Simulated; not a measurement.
Ti14+, configuration 1s1 2s2 2p(1/2: 2, 3/2: 3) (not the ground configuration). Calculated with a radial shooting solver on a logarithmic mesh with Libxc functionals: Dirac Kohn-Sham, relativistic LDA (MacDonald-Vosko exchange, VWN5 correlation), spin-unpolarised, spherical densities, finite nucleus; Fermi nuclear charge, rms radius 3.5921 fm.

Normalised radial functions P(r) = r R(r) (large component), r in bohr:

r	2s1/2	2p3/2
0.004107	0.2485	0.0062
0.004521	0.2706	0.0074
0.004976	0.2945	0.0090
0.005477	0.3201	0.0108
0.006029	0.3475	0.0130
0.006637	0.3767	0.0156
0.007364	0.4105	0.0191
0.008106	0.4436	0.0229
0.008923	0.4786	0.0275
0.009822	0.5152	0.0330
0.01081	0.5534	0.0395
0.0119	0.5930	0.0473
0.0131	0.6336	0.0565
0.01442	0.6749	0.0675
0.016	0.7198	0.0816
0.01761	0.7607	0.0971
0.01939	0.8004	0.1153
0.02134	0.8378	0.1367
0.02349	0.8720	0.1617
0.02586	0.9016	0.1909
0.02846	0.9251	0.2247
0.03133	0.9409	0.2639
0.03477	0.9471	0.3129
0.03827	0.9407	0.3649
0.04212	0.9204	0.4240
0.04637	0.8840	0.4907
0.05104	0.8295	0.5654
0.05618	0.7547	0.6484
0.06185	0.6580	0.7395
0.06808	0.5380	0.8387
0.07554	0.3811	0.9543
0.08315	0.2116	1.0675
0.09153	0.0199	1.1850
0.1007	-0.1915	1.3048
0.1109	-0.4186	1.4237
0.1221	-0.6558	1.5384
0.1344	-0.8961	1.6447
0.1479	-1.1312	1.7382
0.1641	-1.3692	1.8192
0.1807	-1.5627	1.8703
0.1989	-1.7213	1.8943
0.2189	-1.8361	1.8875
0.241	-1.9002	1.8477
0.2652	-1.9094	1.7743
0.292	-1.8629	1.6684
0.3214	-1.7635	1.5333
0.3566	-1.6039	1.3603
0.3925	-1.4196	1.1836
0.4321	-1.2128	0.9992
0.4756	-0.9977	0.8159
0.5236	-0.7878	0.6424
0.5763	-0.5952	0.4858
0.6344	-0.4285	0.3516
0.6983	-0.2927	0.2423
0.7748	-0.1815	0.1524
0.8529	-0.1094	0.0934
0.9388	-0.0615	0.0536
1.033	-0.0320	0.0287

2s1/2: eigenvalue -1010.5 eV, 1 radial node at r = 0.0924 bohr, <r> = 0.304 bohr, 90 % of the charge inside 0.469 bohr. 2p3/2: eigenvalue -936.27 eV, 0 radial nodes, <r> = 0.265 bohr, 90 % of the charge inside 0.431 bohr.

The calculation behind this needed 0.03 s of wall time on one thread (processor not recorded).
